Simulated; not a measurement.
Input (r2SCANh/def2-TZVPD):

Input:
```yaml
crystal:
  periodic: [false, false, false]
  atoms:
    - {symbol: Hf, position_ang: [-0.04800939, -0.15316092, -0.06760638]}
    - {symbol: F, position_ang: [1.79444303, 0.02377712, -0.13166984]}
    - {symbol: F, position_ang: [-0.59691384, -0.03390984, 1.69719535]}
    - {symbol: F, position_ang: [-0.81345410, 1.23542009, -1.02467444]}
basis:
  gaussian:
    orbitals: def2-TZVPD
hamiltonian:
  xc: {name: r2SCANh}
total_charge: 1
output: {forces: true}
```

Output:

```
Functional definition: r2SCANh
integrals: 0.08 GiB planned
958 factors; their error is unknown
mean field: 0.66 GiB planned
mean field evaluation 1: about -9434.5483 eV, gradient 1.2e2 eV
mean field evaluation 2: about -9123.5635 eV, gradient 4.2e2 eV
mean field evaluation 4: about -9455.3314 eV, gradient 9.7e0 eV
mean field evaluation 8: about -9455.5267 eV, gradient 1.6e-1 eV
mean field evaluation 16: about -9455.5267 eV, gradient 3.6e-6 eV
mean field -9455.52672146 eV, -347.4841978273 hartree, gradient 2.9e-6 eV, S^2 0.000000; 0 other end points of the search recorded, 0 dependent functions left out
the calculation of the forces begins
reference -9455.52674047 eV, -347.4841985260 hartree; 19, 19 occupied and 144, 144 virtual orbitals, 958 factors
Total energy: -9455.52674047 eV, -347.4841985260 hartree
Atom 0 at    -0.048009    -0.153161    -0.067606 Å, force     0.070629     0.226425     0.099494 eV/Å
Atom 1 at     1.794443     0.023777    -0.131670 Å, force    -0.279212    -0.016300     0.014491 eV/Å
Atom 2 at    -0.596914    -0.033910     1.697195 Å, force     0.087477    -0.007454    -0.265946 eV/Å
Atom 3 at    -0.813454     1.235420    -1.024674 Å, force     0.121106    -0.202671     0.151961 eV/Å
Dipole moment:    -0.277565    -0.885485    -0.390864 e Å
```

The spin state was set by rule; other spins were not relaxed.
